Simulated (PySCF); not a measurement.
Several orderings of computed values.

Species are written as SMILES; each is one conformer at its optimised geometry, gas phase, non-relativistic unless stated; the electronic structure was computed with PySCF and density fitting.

Dipoles, sizes and rotational constants follow the conformer. The torsions of the flexible species, by atom-mapped SMILES:
- `[CH3:1][O:2][C:3](=[O:4])[c:5]1[cH:6][n:7][cH:8][p:9][cH:10]1`: C1–O2–C3–O4 0°, O2–C3–C5–C6 0°
- `[CH3:1][CH2:2][CH2:3][c:4]1[n:5][cH:6][n:7][cH:8][n:9]1`: C1–C2–C3–C4 180°, C2–C3–C4–N5 -89°
- `[CH:1]#[C:2][CH2:3][C@@:4]([F:5])([CH2:6][F:7])[SiH2:8][CH3:9]`: C2–C3–C4–F5 177°, C3–C4–C6–F7 156°, C3–C4–Si8–C9 155°
- `[CH3:1][n:2]1[n:3][cH:4][c:5]([CH:6]2[CH2:7][CH2:8]2)[n:9]1`: C4–C5–C6–C7 146°
- `[CH2:1]=[CH:2][n:3]1[n:4][c:5]([CH3:6])[cH:7][c:8]1[S:9][CH3:10]`: C1–C2–N3–N4 0°, C7–C8–S9–C10 -1°
- `[CH3:1][CH2:2][c:3]1[n:4][cH:5][c:6]([CH3:7])[n:8][n:9]1`: C1–C2–C3–N4 89°
- `[CH3:1][O:2][c:3]1[n:4][cH:5][cH:6][p:7][c:8]1[CH:9]=[O:10]`: C1–O2–C3–N4 0°, P7–C8–C9–O10 0°
- `[CH:1]#[C:2][C@:3]([CH3:4])([SiH2:5][CH3:6])[CH:7]([F:8])[F:9]`: C2–C3–Si5–C6 -56°, C2–C3–C7–F8 176°
- `[CH3:1][CH2:2][N:3]([CH3:4])[P-:5][CH2:6][N:7]([CH3:8])[CH3:9]`: C1–C2–N3–C4 -173°, C2–N3–P5–C6 -105°, N3–P5–C6–N7 -103°, P5–C6–N7–C8 60°
- `[CH3:1][CH2:2][SiH:3]1[CH2:4][CH2:5]1`: C1–C2–Si3–C4 96°
- `[CH2:1]=[CH:2][CH2:3][n:4]1[cH:5][c:6]([CH3:7])[n:8][n:9]1`: C1–C2–C3–N4 -128°, C2–C3–N4–C5 63°

Question: Rank by HOMO–LUMO gap, highest first (PBE0/pcSseg-1 at GFN2-xTB geometries).
A. `F[C@](CF)([SiH2]C)CC#C`
B. `COc1nccpc1C=O`
C. `C=Cn1nc(C)cc1SC`
D. `CCc1ncc(C)nn1`
E. `COC(=O)C1=CN=CP=C1`
F. `CN1N=CC(C2CC2)=N1`
G. `C#C[C@](C)([SiH2]C)C(F)F`
H. `CCCc1ncncn1`

Answer: A (8.62 eV), G (8.29 eV), F (6.89 eV), H (6.40 eV), C (5.70 eV), E (5.08 eV), D (4.80 eV), B (4.63 eV).

Question: Give the two extremes of that set in kcal/mol.

Answer: `COc1nccpc1C=O`: 107 kcal/mol; `C#CC[C@@](F)(CF)[SiH2]C`: 199 kcal/mol.

Question: Rank by HOMO energy, lowest first (PBE0/pcSseg-1 at GFN2-xTB geometries).
A. `C#CC[C@@](F)(CF)[SiH2]C`
B. `COC(=O)c1cncpc1`
C. `COc1nccpc1C=O`
D. `CCCc1ncncn1`

Answer: A (-8.07 eV), D (-7.79 eV), C (-7.43 eV), B (-7.28 eV).

Question: Rank by smallest rotational constant, highest first (GFN2-xTB).
A. `COc1nccpc1C=O`
B. `C#C[C@](C)([SiH2]C)C(F)F`
C. `C1C[SiH]1CC`
D. `CCCc1ncncn1`
E. `[P-](N(C)CC)CN(C)C`
F. `[SiH2]C1CC1` [radical]
G. `Cn1ncc(C2CC2)n1`
H. `COC(=O)c1cncpc1`

Answer: F (3.455 GHz), C (2.025 GHz), B (1.095 GHz), G (0.934 GHz), D (0.836 GHz), E (0.729 GHz), A (0.669 GHz), H (0.562 GHz).

Question: By how much do the two ends of that ranking differ?

Answer: By 2.893 GHz, between `[SiH2]C1CC1` [doublet state] and `COC(=O)c1cncpc1`.

Question: Rank by dipole moment, highest first (PBE0/pcSseg-1 at GFN2-xTB geometries).
A. `O=Cc1c(nccp1)OC`
B. `C=Cn1nc(cc1SC)C`
C. `CCCc1ncncn1`
D. `COC(=O)c1cncpc1`
E. `C=CCn1cc(C)nn1`
F. `C#CC[C@@](F)(CF)[SiH2]C`
G. `CCC1=NN=C(C)C=N1`

Answer: E (4.49 D), A (4.06 D), B (2.83 D), G (2.49 D), D (1.78 D), F (1.41 D), C (1.01 D).

Question: Give the two extremes of that set in atomic units.

Answer: `CCCc1ncncn1`: 0.40 au; `C=CCn1cc(C)nn1`: 1.76 au.

Run times: 12 timed runs behind this (inputs of 11 to 25 atoms) took 23 to 75 s of wall time each (median 40 s), on one thread of various AMD EPYC and Arm Neoverse processors (where recorded). Some hosts were shared with other jobs, which can slow a run.
